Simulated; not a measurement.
Task: No, 102 electrons, occupied as [Hg] 5f14 6p4 7s2 6f2 (not the ground configuration). Method: scalar-relativistic Kohn-Sham, LDA (Slater exchange, Perdew-Wang correlation), spin-polarised, spherical densities, finite nucleus; open shells are filled with parallel spins first (spin-orbit coupling, left out, can overturn this in heavy ions); Fermi nuclear charge, rms radius 5.9 fm (estimated from 0.836 A^(1/3) + 0.57 fm); computed with a radial shooting solver on a logarithmic mesh with Libxc functionals. Some entries of the table are withheld. Estimate them.

orbital  occ.  eigenvalue (hartree)  <1/r> (bohr^-1)  <r> (bohr)
1s up       1             -5506.870            149.7     0.01162
1s down     1             -5506.866            149.7     0.01162
2s up       1             -1073.489            35.36     0.04873
2s down     1             -1073.487            35.36     0.04873
2p up       3             -855.1526            27.62     0.04692
2p down     3             -855.1494            27.62     0.04692
3s up       1             -280.0155            12.88      0.1262
3s down     1             -280.0135            12.88      0.1262
3p up       3             -220.7890            10.74      0.1329
3p down     3             -220.7868            10.74      0.1329
3d up       5             -177.3421            9.831      0.1216
3d down     5             -177.3399            9.831      0.1216
4s up       1             -75.76883            5.649      0.2704
4s down     1             -75.76550            5.649      0.2704
4p up       3             -56.50787            4.811      0.2961
4p down     3             -56.50427            4.811      0.2961
4d up       5             -39.96180            4.335      0.3058
4d down     5             -39.95802            4.336      0.3058
4f up       7             -23.42957            3.996      0.2946
4f down     7             -23.42602            3.996      0.2946
5s up       1             -18.01749            2.633      0.5453
5s down     1             -18.01091            2.633      0.5453
5p up       3             -11.78033            2.220      0.6213
5p down     3             -11.77344            2.220      0.6211
5d up       5              -6.05989            1.864      0.7167
5d down     5              -6.04949            1.866      0.7159
6s up       1              -3.03148            1.113       1.195
6s down     1              -2.98871            1.117       1.193
6p up       3              -1.58734           0.8585       1.504
6p down     1              -1.53830           0.8577       1.508
5f up       7              -0.88926            1.303       1.019
5f down     7              -0.86290            1.311       1.013
7s up       1              -0.50424           0.4292       2.941
7s down     1              -0.48771           0.4242       2.964
6d up       0              -0.44492           0.5479       2.306
6d down     0              -0.41209           0.5353       2.359
7p up       0              -0.24937           0.3127       4.010
7p down     0              -0.23630           0.3140       3.993
6f up       2                   (1)           0.1246       9.642
6f down     0                   (2)           0.1088       11.37

Result: 
(1) 6f up eigenvalue (hartree): -0.02362
(2) 6f down eigenvalue (hartree): -0.01025

Timing: the calculation behind this took 0.51 s of wall time on one thread (processor not recorded).
